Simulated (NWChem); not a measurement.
```json
[
 {"": "A", "SMILES": "[O]=[Mg]", "formula": "MgO", "geometry optimised at": "PBE-D3(BJ)/def2-SVP"},
 {"": "B", "SMILES": "[F][Hf]([F])([F])[F]", "formula": "HfF4", "geometry optimised at": "PBE0/def2-SVP"},
 {"": "C", "SMILES": "[Cl][Au]", "formula": "AuCl", "geometry optimised at": "PBE0/def2-SVP"},
 {"": "D", "SMILES": "Cl/C=C\\[SiH2]F", "formula": "C2H4ClFSi", "geometry optimised at": "PBE0/def2-SVP"}
]
```

### Question
Rank by dipole moment, lowest first, as NWChem gives it at B3LYP/def2-TZVP; def2 core potentials past Kr. Flexible species stand in one conformer each, which need not be the lowest.

### Answer
B (0.00 D), D (1.63 D), C (3.72 D), A (7.38 D)
